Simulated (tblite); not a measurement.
Task: Give a GFN2-xTB geometry of InChI=1S/C6H9O3/c1-4-2-5-7-3-8-6(4)9-5/h4-6H,1-3H2/t4-,5+,6-/m0/s1. (Doublet state.)

Result: 
Z-matrix in Å and degrees, rows numbered from 1:
```
C 
C   1  1.4611
C   2  1.5429  1  114.03
C   3  1.5427  2  103.15  1   119.88
O   4  1.4072  3  112.87  2    88.81
C   5  1.4020  4  111.85  3   -56.81
O   6  1.4047  5  113.93  4   -42.06
C   7  1.4015  6  112.28  5    41.02
O   8  1.3960  2  104.06  1   -91.56
H   1  1.0721  2  120.23  3   156.93
H   1  1.0725  2  120.13  3   -35.15
H   2  1.0935  1  110.47  3  -128.32
H   3  1.0883  2  110.78  1     2.97
H   3  1.0880  2  113.21  1  -119.99
H   4  1.0905  3  115.04  2  -149.31
H   6  1.0931  5  106.95  4  -159.86
H   6  1.1071  5  109.99  4    81.62
H   8  1.0898  2  114.25  1    28.21
```

The 4 C–C bonds span 1.461 Å (C1–C2, drawn single) to 1.589 Å (C2–C8, drawn single), a spread of 0.128 Å. O5 (oxygen bonded to 2 C) is bent (angle 111.8°). The 5-membered ring C2–C3–C4–O9–C8 has internal angles of 100.2° to 104.1° (sum 513°, against 540° for a flat polygon); it is puckered, 0.21 Å rms from its mean plane, widest ring torsion 50°. C1 (carbon bonded to C and 2 H) is almost planar (angles 120.2°, 120.1° and 118.6°, sum 358.9°, 0.07 Å off the plane of its three neighbours).

Structure optimised with GFN2-xTB, isolated species. This method treats the open shell by occupation alone, without spin polarisation.

Point group: C1 (no symmetry element, even within 0.4 Å). Its GFN2-xTB frequencies are all real (lowest 132 cm⁻¹). Torsions: H–C1–C2–C3 157° and -35°.

One conformer stands for the species.

All values are computed, not measured.

Wall-clock times with 18 atoms in the input: GFN2-xTB geometry optimisation, 0.25 s; GFN2-xTB harmonic vibrations run, 0.49 s. They ran on one thread of Arm Neoverse V2. This isn't a like-for-like benchmark. The hosts were shared with other jobs, which can slow a run.
